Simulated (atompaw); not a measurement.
Logarithmic derivatives: actinium, PAW (atompaw)

- Element: actinium (Ac)
- Generator: atompaw 4.2.0.5
- Type: PAW
- Functional: PBEsol
- Relativity: scalar-relativistic
- Frozen core: [Xe] 4f14 5d10
- Valence charge: 11
- Reference configuration: 6s2 6p6 6d1 7s2 7p0
- Partial waves: 6s (bound): rc 2.75 bohr; 7s (bound): rc 2.30 bohr; 6p (bound): rc 2.25 bohr; 7p (bound, empty): rc 3.00 bohr; 6d (bound): rc 3.00 bohr; 6d channel at 0.3 Ry: rc 3.00 bohr; 5f channel at 0.05 Ry: rc 3.00 bohr
- Local potential: bessel scheme, radius 2.85 bohr
- Core correction: smooth core density matched at 2.10 bohr
- Augmentation charge: besselshape compensation charge, radius 1.60 bohr; PAW radius 3.00 bohr; waves and projectors: custom polynom vanderbiltortho

The phase is arctan(r·u′/u) with u = r·R(r), unwrapped; energies in Ry, scanned from -5 to 5 Ry. A pole is an energy at which the radial function vanishes at the test radius. The pseudo phase is shifted by a multiple of π to meet the all-electron one at the reference energy, and phase errors are pseudo minus all-electron; the curves can meet again beyond the range given. Levels narrower than the energy grid can be missing from the lists of poles.

| channel | radius (bohr) | reference energy (Ry) | poles, all-electron | poles, pseudo | unbroken range about the reference energy with phases within 0.05 rad | phase error 1 Ry above the reference energy (rad) |
| --- | --- | --- | --- | --- | --- | --- |
| s | 3.01 | -0.29 | -2.88, 3.03 | -2.88, 2.44 | below 2.4 | -0.033 |
| p | 3.01 | -0.09 | -1.12, 4.82 | -1.12, 4.71 | the whole range | -0.000 |
| d | 3.01 | -0.17 | 1.14 | 1.14 | below 3.6 | -0.000 |
| f | 3.01 | 0.05 | 0.25, 4.32 | 0.30 | 0.0 to 0.4 | +0.178 |

Phases in the p channel:

```csv
E (Ry),all-electron,pseudo
-5.00,1.403,1.403
-4.52,1.391,1.391
-4.04,1.375,1.375
-3.56,1.354,1.354
-3.08,1.321,1.321
-2.60,1.262,1.262
-2.12,1.098,1.098
-1.64,-0.578,-0.578
-1.16,-1.551,-1.551
-0.68,-1.691,-1.691
-0.20,-1.775,-1.775
0.28,-1.867,-1.867
0.76,-2.017,-2.017
1.24,-2.383,-2.384
1.72,-3.425,-3.431
2.20,-4.196,-4.201
2.68,-4.446,-4.449
3.16,-4.557,-4.561
3.64,-4.622,-4.625
4.12,-4.665,-4.670
4.60,-4.699,-4.705
```

The atompaw run behind this took 34 s on one thread (processor not recorded).
